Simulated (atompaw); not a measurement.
# PBEsol PAW (atompaw) dataset for Re, scalar-relativistic all-electron reference.

rhenium, PAW, made with atompaw 4.2.0.5 (PBEsol, scalar-relativistic). Core [Kr] 4d10 4f14, reference 5s2 5p6 5d5 6s1.75 6p0 (charge +0.25). Waves: 5s (bound): rc 1.35 bohr; 6s (bound): rc 2.65 bohr; 5p (bound): rc 1.70 bohr; 6p (bound, empty): rc 2.30 bohr; 5d (bound): rc 2.65 bohr; 5d channel at 3 Ry: rc 2.65 bohr; 5f channel at 0.35 Ry: rc 2.65 bohr. Local part: bessel scheme, radius 2.55 bohr. Core correction: smooth core density matched at 2.05 bohr. Augmentation charge: besselshape compensation charge, radius 2.25 bohr; PAW radius 2.65 bohr; waves and projectors: custom polynom vanderbiltortho.

All-electron outer shells of the reference configuration (PBEsol, scalar-relativistic, ld1.x):

| shell | level (eV) | outermost node (bohr) | outermost maximum (bohr) |
| --- | --- | --- | --- |
| 4d | -257.00 | 0.21 | 0.44 |
| 5s | -87.13 | 0.52 | 0.93 |
| 5p | -48.87 | 0.56 | 1.06 |
| 4f | -44.18 | – | 0.41 |
| 6s | -7.60 | 1.24 | 2.54 |
| 5d | -7.20 | 0.62 | 1.41 |
| 6p | -2.60 | 1.48 | 3.47 |

What the tests gave:

- Cutoffs needed: 35 Ry and 50 Ry (the cutoffs (Ry, on a coarse ladder) from which the occupation-weighted sum of valence levels, in a spherical-Bessel basis at the reference potential, stays within 10 and 1 mRy of its value at 400 Ry)
- Ghost test: no extra level below or beside the all-electron valence levels (s, p, d, f tested) (spherical-Bessel basis up to 400 Ry, 20 bohr box)
- Lowest eigenvalue of the overlap operator: 0.43 (s channel)
- Overlap eigenvalues printed by atompaw (projector basis): 0.302, 0.509, 1.58, 6.23, 17.1, 109, 1.73e+03
- Share of each valence orbital outside the PAW sphere: 5s 0 %, 6s 59 %, 5p 1 %, 6p 87 %, 5d 17 %

Generation and tests took about 9 s on one core of a shared server CPU.
